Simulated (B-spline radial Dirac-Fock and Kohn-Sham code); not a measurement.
# X-ray scattering factor of Cm²³⁺

System: curium as Cm²³⁺, [Xe] 4f14 5d5.

The computed values come from an atomic code on a B-spline grid: relativistic Hartree-Fock (Dirac-Fock) wave functions, averaged over the configuration. f₀ is the Fourier transform of the spherical electron density, S the Waller-Hartree incoherent function, and s = sin θ/λ. The electron scattering factor follows from the Mott-Bethe formula f_e = 0.023934 Å⁻¹·(Z − f₀)/s².

| s (Å⁻¹) | f₀ | S | f_e (Å) |
| --- | --- | --- | --- |
| 0 | 73.000 | 0.000 | – |
| 0.1 | 72.211 | 0.652 | 56.936 |
| 0.12 | 71.870 | 0.930 | 40.106 |
| 0.14 | 71.470 | 1.252 | 29.954 |
| 0.18 | 70.507 | 2.016 | 18.832 |
| 0.22 | 69.339 | 2.918 | 13.184 |
| 0.27 | 67.628 | 4.194 | 9.315 |
| 0.33 | 65.271 | 5.875 | 6.754 |
| 0.41 | 61.762 | 8.238 | 4.875 |
| 0.5 | 57.555 | 10.919 | 3.681 |
| 0.62 | 51.949 | 14.388 | 2.743 |
| 0.76 | 45.921 | 18.229 | 2.075 |
| 0.93 | 39.725 | 22.550 | 1.557 |
| 1.15 | 33.416 | 27.402 | 1.133 |
| 1.41 | 27.672 | 32.060 | 0.823 |
| 1.73 | 22.269 | 36.812 | 0.590 |
| 2.13 | 17.656 | 41.971 | 0.413 |
| 2.62 | 14.451 | 47.405 | 0.284 |
| 3.23 | 12.076 | 52.700 | 0.193 |
| 3.97 | 9.632 | 57.103 | 0.131 |
| 4.88 | 7.185 | 60.704 | 0.089 |
| 6.01 | 5.467 | 63.778 | 0.060 |
| 7.39 | 4.506 | 66.304 | 0.040 |

f₀ starts at the number of electrons, 73, and has fallen to half at s ≈ 1.04 Å⁻¹. The sum of ⟨r²⟩ over the electrons is 10.82 bohr². For an ion f_e diverges as s goes to zero, because of the net charge.
